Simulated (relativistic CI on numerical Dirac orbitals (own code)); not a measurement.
# Energy levels of Bk48+

These numbers are calculated, not measured: Dirac-Coulomb-Breit CI, separate exchange-only KLI orbitals for each configuration, a model potential for QED, unscaled Slater integrals (own radial code, finite nucleus).

Configuration list (outside the closed core [Ar] 3d10): 4s²4p⁶4d¹⁰4f³, 4s²4p⁶4d⁹4f⁴, 4s²4p⁶4d¹⁰4f²5s, 4s²4p⁵4d¹⁰4f⁴, 4s²4p⁶4d¹⁰4f²5p, 4s²4p⁶4d¹⁰4f5s², 4s²4p⁴4d¹⁰4f⁵, 4s4p⁶4d¹⁰4f⁴, 4s²4p⁶4d¹⁰4f5s5p, 4s²4p⁶4d⁹4f³5s, 4s²4p⁶4d¹⁰4f²5d, 4s²4p⁶4d¹⁰4f5p², 4s²4p⁶4d⁹4f²5s², 4s²4p⁶4d¹⁰4f5s5d, 4s²4p⁶4d¹⁰4f²5f, 4s²4p⁶4d⁹4f³5p, 4p⁶4d¹⁰4f⁵, 4s²4p⁶4d¹⁰4f5p5d, 4s²4p⁶4d¹⁰4f²5g, 4s²4p⁶4d¹⁰4f²6s, 4s²4p⁶4d¹⁰4f5d², 4s²4p⁵4d¹⁰4f³5s, 4s²4p⁵4d¹⁰4f²5s², 4s²4p⁶4d¹⁰4f²6p, 4s²4p⁶4d¹⁰4f²6d, 4s²4p⁶4d¹⁰4f²6g, 4s4p⁶4d¹⁰4f²5s², 4s²4p⁶4d¹⁰4f²7s, 4p⁶4d¹⁰4f⁴5s. Levels of other configurations are missing.

```csv
No.,Configuration,Term,J,E (eV),%,jj configuration (%)
41,4s²4p⁶4d¹⁰4f³,²F°,7/2,83.828,66,4f7/2^3 (87)
42,4d⁹4f⁴(3H),⁴H,9/2,322.037,22,4d5/2^5 4f5/2^4 (93)
43,4d⁹4f⁴(3H),⁴H,7/2,323.877,21,4d5/2^5 4f5/2^4 (87)
44,4d⁹4f⁴(3H),⁴I,11/2,326.748,20,4d5/2^5 4f5/2^4 (90)
45,4d⁹4f⁴(5I),⁶H,5/2,326.907,25,4d5/2^5 4f5/2^4 (86)
46,4d⁹4f⁴(5I),⁶G,3/2,328.176,45,4d5/2^5 4f5/2^4 (85)
47,4d⁹4f⁴(3F),⁴P,1/2,329.583,36,4d5/2^5 4f5/2^4 (93)
48,4d⁹4f⁴(3F),⁴D,3/2,330.835,20,4d5/2^5 4f5/2^4 (88)
49,4d⁹4f⁴(5I),⁴L,13/2,331.563,20,4d5/2^5 4f5/2^4 (90)
50,4d⁹4f⁴(3F),⁴D,5/2,332.165,17,4d5/2^5 4f5/2^4 (91)
51,4s²4p⁶4d⁹4f⁴,⁴H,9/2,334.529,17,4d5/2^5 4f5/2^4 (86)
52,4d⁹4f⁴(5I),⁶I,11/2,337.311,26,4d5/2^5 4f5/2^3 4f7/2 (89)
53,4d⁹4f⁴(3D),⁴F,7/2,338.415,16,4d5/2^5 4f5/2^4 (85)
54,4d⁹4f⁴(5I),⁶H,9/2,340.158,27,4d5/2^5 4f5/2^3 4f7/2 (85)
55,4d⁹4f⁴(5I),⁶I,13/2,340.357,27,4d5/2^5 4f5/2^3 4f7/2 (85)
56,4d⁹4f⁴(5I),⁴I,9/2,341.461,29,4d5/2^5 4f5/2^3 4f7/2 (94)
57,4d⁹4f⁴(5F),⁶P,3/2,341.867,32,4d5/2^5 4f5/2^3 4f7/2 (92)
58,4d⁹4f⁴(5G),⁶F,7/2,342.334,20,4d5/2^5 4f5/2^3 4f7/2 (84)
59,4d⁹4f⁴(5G),⁶F,5/2,342.363,29,4d5/2^5 4f5/2^3 4f7/2 (91)
60,4d⁹4f⁴(5I),⁶K,15/2,343.214,21,4d5/2^5 4f5/2^3 4f7/2 (88)
61,4d⁹4f⁴(5I),⁴H,7/2,343.558,23,4d5/2^5 4f5/2^3 4f7/2 (91)
62,4d⁹4f⁴(5I),⁴G,5/2,343.885,24,4d5/2^5 4f5/2^3 4f7/2 (89)
63,4d⁹4f⁴(3K),⁴I,13/2,344.732,19,4d5/2^5 4f5/2^3 4f7/2 (89)
64,4d⁹4f⁴(5I),⁴K,11/2,345.098,37,4d5/2^5 4f5/2^3 4f7/2 (94)
65,4d⁹4f⁴(3K),⁴H,7/2,345.487,36,4d5/2^5 4f5/2^3 4f7/2 (92)
66,4d⁹4f⁴(3K),⁴L,17/2,345.856,25,4d5/2^5 4f5/2^3 4f7/2 (89)
67,4d⁹4f⁴(3K),⁴M,19/2,346.620,26,4d5/2^5 4f5/2^3 4f7/2 (95)
68,4d⁹4f⁴(5I),⁶G,5/2,346.717,26,4d5/2^5 4f5/2^3 4f7/2 (84)
69,4d⁹4f⁴(3F),⁴G,11/2,347.122,20,4d5/2^5 4f5/2^3 4f7/2 (88)
70,4d⁹4f⁴(1L),²N,21/2,347.131,29,4d5/2^5 4f5/2^3 4f7/2 (97)
71,4d⁹4f⁴(5G),⁴D,1/2,347.138,30,4d5/2^5 4f5/2^3 4f7/2 (93)
72,4d⁹4f⁴(5I),⁴L,15/2,347.260,27,4d5/2^5 4f5/2^3 4f7/2 (91)
73,4d⁹4f⁴(3P),⁴D,7/2,347.366,25,4d5/2^5 4f5/2^3 4f7/2 (91)
74,4d⁹4f⁴(3M),⁴L,13/2,347.459,28,4d5/2^5 4f5/2^3 4f7/2 (93)
75,4d⁹4f⁴(3L),⁴I,9/2,347.630,25,4d5/2^5 4f5/2^3 4f7/2 (90)
76,4d⁹4f⁴(3K),⁴I,15/2,347.769,25,4d5/2^5 4f5/2^3 4f7/2 (87)
77,4d⁹4f⁴(1G),²D,3/2,347.803,20,4d5/2^5 4f5/2^3 4f7/2 (88)
78,4s²4p⁶4d⁹4f⁴,⁴H,11/2,348.156,20,4d5/2^5 4f5/2^3 4f7/2 (86)
79,4d⁹4f⁴(5I),⁶G,7/2,348.197,16,4d5/2^5 4f5/2^3 4f7/2 (88)
80,4d⁹4f⁴(3G),⁴G,5/2,348.284,18,4d5/2^5 4f5/2^3 4f7/2 (77)
81,4s²4p⁶4d⁹4f⁴,⁴D,3/2,349.144,23,4d5/2^5 4f5/2^3 4f7/2 (94)
82,4d⁹4f⁴(3F),⁴H,13/2,349.892,19,4d5/2^5 4f5/2^3 4f7/2 (92)
83,4d⁹4f⁴(3F),²F,5/2,350.078,18,4d5/2^5 4f5/2^3 4f7/2 (78)
84,4d⁹4f⁴(3K),⁴H,9/2,350.121,20,4d5/2^5 4f5/2^3 4f7/2 (87)
85,4d⁹4f⁴(3K),⁴H,11/2,350.195,18,4d5/2^5 4f5/2^3 4f7/2 (94)
86,4d⁹4f⁴(3P),⁴F,9/2,350.292,31,4d5/2^5 4f5/2^3 4f7/2 (85)
87,4d⁹4f⁴(3G),⁴D,1/2,350.701,44,4d5/2^5 4f5/2^3 4f7/2 (95)
88,4d⁹4f⁴(1L),²L,17/2,351.061,24,4d5/2^5 4f5/2^3 4f7/2 (88)
89,4d⁹4f⁴(3P),⁴F,5/2,351.543,19,4d5/2^5 4f5/2^4 (62)
90,4d⁹4f⁴(5G),⁶D,3/2,351.871,34,4d5/2^5 4f5/2^3 4f7/2 (89)
91,4d⁹4f⁴(5F),⁴G,7/2,352.328,23,4d5/2^5 4f5/2^3 4f7/2 (94)
92,4d⁹4f⁴(3F),⁴G,11/2,352.372,28,4d5/2^5 4f5/2^3 4f7/2 (86)
93,4d⁹4f⁴(5G),⁶D,1/2,352.531,42,4d5/2^5 4f5/2^3 4f7/2 (88)
94,4d⁹4f⁴(5I),⁴L,13/2,352.622,23,4d5/2^5 4f5/2^3 4f7/2 (89)
95,4d⁹4f⁴(3G),⁴I,15/2,353.352,26,4d5/2^5 4f5/2^3 4f7/2 (84)
96,4d⁹4f⁴(3K),²M,17/2,353.555,32,4d5/2^5 4f5/2^3 4f7/2 (90)
97,4d⁹4f⁴(5F),⁴G,5/2,353.797,21,4d5/2^5 4f5/2^3 4f7/2 (95)
98,4d⁹4f⁴(3F),⁴D,3/2,353.817,19,4d5/2^5 4f5/2^3 4f7/2 (85)
99,4d⁹4f⁴(3F),⁴H,13/2,353.901,33,4d5/2^5 4f5/2^3 4f7/2 (91)
100,4d⁹4f⁴(3G),⁴F,9/2,354.069,22,4d5/2^5 4f5/2^3 4f7/2 (82)
101,4d⁹4f⁴(3K),⁴H,7/2,354.480,20,4d5/2^5 4f5/2^3 4f7/2 (88)
102,4s²4p⁶4d⁹4f⁴,²F,5/2,355.052,17,4d5/2^5 4f5/2^3 4f7/2 (91)
103,4d⁹4f⁴(3F),⁴G,9/2,355.256,20,4d5/2^5 4f5/2^3 4f7/2 (92)
104,4d⁹4f⁴(3G),⁴I,11/2,355.278,28,4d5/2^5 4f5/2^3 4f7/2 (93)
105,4d⁹4f⁴(1L),²M,19/2,355.301,30,4d5/2^5 4f5/2^3 4f7/2 (87)
106,4d⁹4f⁴(5G),⁴I,9/2,355.991,27,4d5/2^5 4f5/2^3 4f7/2 (90)
107,4d⁹4f⁴(5G),⁶H,13/2,355.998,20,4d5/2^5 4f5/2^3 4f7/2 (67)
108,4d⁹4f⁴(3K),²L,15/2,356.264,32,4d5/2^5 4f5/2^3 4f7/2 (89)
109,4d⁹4f⁴(3P),⁴D,7/2,356.782,18,4d5/2^5 4f5/2^3 4f7/2 (87)
110,4d⁹4f⁴(3G),⁴F,3/2,356.815,31,4d5/2^5 4f5/2^3 4f7/2 (85)
```

Energies count from the lowest computed level; ° marks odd parity. Percentages are summed over parent terms; the parents shown are those of the largest component, closed shells are left out there. Filled j subshells are mostly left out of the jj labels.

The mean weight of the leading LS term, summed over parents, in these 70 levels is 26 %, and that of the leading jj configuration (from the same eigenvectors) 88 %, so jj coupling describes them better and the LS labels are nominal.

At this charge energies of transitions that change n are usually good to better than 1 %, and those within a shell (Δn = 0) to a few per cent.

LS names give the leading component of a level, which can be under half, so a name can repeat, a term be missing and a line seem to break the LS rules.

The calculation behind this took 20 s (wall time) on one thread (processor not recorded).
